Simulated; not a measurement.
Task: Predict a relaxed structure of mer-V(acnac)3 (C15H24N3O3V), charge 0, triplet, at PBE-D4/def2-SVP.

Result: 
```xyz
46

C     1.1350   -1.6555    2.2041
C     2.0288   -1.5592    3.4178
C     0.8682   -2.8910    1.6083
C    -0.0431   -3.0631    0.5166
C    -0.4578   -4.4705    0.1482
C     1.4695    2.4655   -0.3300
C     1.4936    3.9546   -0.0722
C     2.5260    1.8425   -1.0173
C     2.5797    0.4528   -1.3007
C     3.7675   -0.0909   -2.0660
C    -2.2735    0.9370   -1.7120
C    -2.5868    1.2524   -3.1558
C    -3.0930    1.3987   -0.6850
C    -2.8890    1.0828    0.7001
C    -3.9598    1.5094    1.6791
N    -0.5573   -2.0275   -0.1221
N     1.6127   -0.3869   -0.9365
N    -1.8221    0.4327    1.1091
O     0.6422   -0.5235    1.8015
O     0.4324    1.8458    0.1226
O    -1.2127    0.2012   -1.5397
V    -0.1058   -0.0419    0.0541
H     2.4099   -2.5435    3.7480
H     2.8870   -0.8922    3.1919
H     1.4737   -1.0833    4.2527
H     1.3024   -3.7917    2.0635
H     0.3875   -5.1797    0.2503
H    -0.8407   -4.5234   -0.8904
H    -1.2621   -4.8271    0.8276
H    -1.2488   -2.2800   -0.8399
H     2.3931    4.4474   -0.4859
H     0.5877    4.4209   -0.5121
H     1.4459    4.1439    1.0204
H     3.3634    2.4676   -1.3559
H     4.5855    0.6488   -2.1482
H     3.4641   -0.3798   -3.0952
H     4.1671   -1.0023   -1.5746
H     1.8023   -1.3594   -1.2124
H    -3.5124    1.8460   -3.2726
H    -1.7376    1.8115   -3.6019
H    -2.6807    0.3097   -3.7339
H    -3.9857    1.9802   -0.9537
H    -4.9370    1.0491    1.4239
H    -4.1039    2.6092    1.6384
H    -3.6988    1.2312    2.7188
H    -1.8165    0.2315    2.1171
```
The metal has 6 neighbours: N 2.04 Å, N 2.01 Å, N 2.07 Å, O 1.96 Å, O 1.96 Å, O 1.96 Å. This is one stationary point.

Single mean-field runs in def2-SVP are fitted with def2-universal-jkfit.

Run time: the PBE-D4/def2-SVP relaxation behind this (46 atoms in its input) took 1.8 min of wall time on one NVIDIA H100 GPU, with 2 threads of AMD EPYC 7R13. Launch command: `dft run in.yaml --threads 2 --pin off --events-out ev --progress --plain --max-ram 20480MiB --backend cuda --devices 0, --max-vram 18GiB`. The host and GPU were shared with other jobs. The program was a development build.
